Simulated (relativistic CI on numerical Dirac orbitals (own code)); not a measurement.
Level scheme of Sg⁵¹⁺

Method of calculation: Dirac-Coulomb-Breit CI, orbitals from a KLI potential per configuration, model QED (radiative potential, 1s self-energy scaled to tabulated hydrogen-like ionisation energies), unscaled Slater integrals (own radial code, finite nucleus).

Configurations in the expansion (outside the closed core [Ar] 3d10): 4s2 4p6 4d10 4f9, 4s2 4p6 4d9 4f10, 4s2 4p5 4d10 4f10, 4s2 4p6 4d10 4f7 5s2, 4s 4p6 4d10 4f10, 4p6 4d10 4f11, 4p6 4d10 4f10 5s, 4p6 4d10 4f9 5s2. Levels of other configurations are missing.

```csv
No.,Configuration,Term,J,E (cm⁻¹),%,Next component (%)
41,4s2 4p6 4d10 4f9,6H°,11/2,443887,37,16 2I°
42,4s2 4p6 4d10 4f9,4H°,11/2,450512,23,20 2H°
43,4s2 4p6 4d10 4f9,6F°,9/2,460056,36,25 6H°
44,4s2 4p6 4d10 4f9,2D°,3/2,460696,19,18 4P°
45,4s2 4p6 4d10 4f9,2I°,13/2,462052,44,31 4I°
46,4s2 4p6 4d10 4f9,4M°,15/2,466028,25,24 4I°
47,4s2 4p6 4d10 4f9,6F°,7/2,473873,31,27 2F°
48,4s2 4p6 4d10 4f9,6H°,13/2,474777,32,18 4K°
49,4s2 4p6 4d10 4f9,2P°,1/2,481678,51,41 4D°
50,4s2 4p6 4d10 4f9,4F°,5/2,483490,26,19 6F°
51,4s2 4p6 4d10 4f9,4K°,17/2,484840,43,41 4M°
52,4s2 4p6 4d10 4f9,4M°,19/2,487057,70,14 2M°
53,4s2 4p6 4d10 4f9,6F°,3/2,489702,36,29 2P°
54,4s2 4p6 4d10 4f9,2G°,7/2,493192,42,28 4F°
55,4s2 4p6 4d10 4f9,2H°,9/2,500564,46,20 2G°
56,4s2 4p6 4d10 4f9,4P°,1/2,508294,69,20 6F°
57,4s2 4p6 4d10 4f9,2O°,21/2,509745,42,39 4M°
58,4s2 4p6 4d10 4f9,4K°,15/2,512299,41,18 4L°
59,4s2 4p6 4d10 4f9,6P°,7/2,514212,32,23 4D°
60,4s2 4p6 4d10 4f9,2M°,19/2,514549,34,34 4L°
61,4s2 4p6 4d10 4f9,4G°,11/2,515405,23,22 2H°
62,4s2 4p6 4d10 4f9,6P°,5/2,516243,25,18 6H°
63,4s2 4p6 4d10 4f9,4I°,13/2,520028,26,23 4H°
64,4s2 4p6 4d10 4f9,4I°,9/2,521392,30,23 4G°
65,4s2 4p6 4d10 4f9,2L°,17/2,534923,45,34 2M°
66,4s2 4p6 4d10 4f9,6P°,3/2,536639,42,24 2D°
67,4s2 4p6 4d10 4f9,4K°,11/2,536691,24,23 4G°
68,4s2 4p6 4d10 4f9,4G°,5/2,539762,42,28 4F°
69,4s2 4p6 4d10 4f9,4F°,9/2,541769,31,23 4I°
70,4s2 4p6 4d10 4f9,4H°,7/2,542408,38,29 4F°
```

Energies count from the lowest computed level; ° marks odd parity.

The mean weight of the leading LS term, summed over parents, in these 30 levels is 37 %, and that of the leading jj configuration (from the same eigenvectors) 89 %, so jj coupling describes them better and the LS labels are nominal.

At this charge energies of transitions that change n are usually good to better than 1 %, and those within a shell (Δn = 0) to a few per cent.

LS names give the leading component of a level, which can be under half, so a name can repeat, a term be missing and a line seem to break the LS rules.

Run time: the run behind this took 1.6 s of wall time on one thread (processor not recorded).
